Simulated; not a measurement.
Charge is removed step by step from the 4f (averaged over the sub-levels emptied) level of the fermium ion Fm49+, starting from [Kr] 4d10 4f5. Calculated with a radial shooting solver on a logarithmic mesh with Libxc functionals: Dirac Kohn-Sham, BLYP, spin-unpolarised, spherical densities, point nucleus; open shells are shared between the two j in proportion to 2j + 1.

removed (e)	E - E(0) (eV)	eigenvalue (eV)	E minus straight line (eV)
0	0.000	-2590.2	0.000
0.25	650.17	-2611.2	-7.885
0.5	1305.6	-2632.2	-10.523
0.75	1966.3	-2653.3	-7.900
1	2632.2	-2674.4	0.000

Removing the whole electron costs 2632.2 eV by Delta-SCF, against 2590.2 eV from minus the eigenvalue at the starting occupation. Slater's transition state (half an electron removed) gives 2632.2 eV. Integrating minus the eigenvalue over the occupation (Janak's theorem) gives 2632.2 eV. The mean slope of the eigenvalue, de/dn, is 84.2 eV per electron. Ionisation energy of Fm49+ in the NIST Atomic Spectra Database: 2590 eV (theoretical).

Beside tabulated values, note that spin-unpolarised runs miss the spin-polarisation part of the exchange energy of open shells.

Cost: 5 timed runs behind this took 0.16 s of wall time each, on one thread (processor not recorded).
